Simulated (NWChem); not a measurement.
System: C2H4N2Si; SMILES N#C/C=N\[SiH3]

Computed with NWChem. Medium grid unless said otherwise, to which SCAN and Minnesota functionals are sensitive. Coordinates come from a PBE0/def2-SVP optimisation. Total energies of different functionals are on different scales.

```tsv
level	energy (Ha)	highest occupied level (eV)	orbital gap (eV)	dipole (D)
PBE/def2-TZVP	-477.2768	-6.66	3.09	1.96
B3LYP/def2-TZVP	-477.6823	…	…	1.97
Hartree-Fock/def2-TZVP	-475.9510	-11.83	13.23	2.04
r2SCAN/def2-TZVP	-477.5194	-6.99	3.52	2.00
PBE0/def2-TZVP	-477.3054	-8.13	5.54	1.98
PW6B95/def2-TZVP	-478.1473	-8.25	5.77	1.97
```

Task: Fill in the missing entries.

Result: 
- B3LYP/def2-TZVP, highest occupied level (eV): -7.90
- B3LYP/def2-TZVP, orbital gap (eV): 5.10
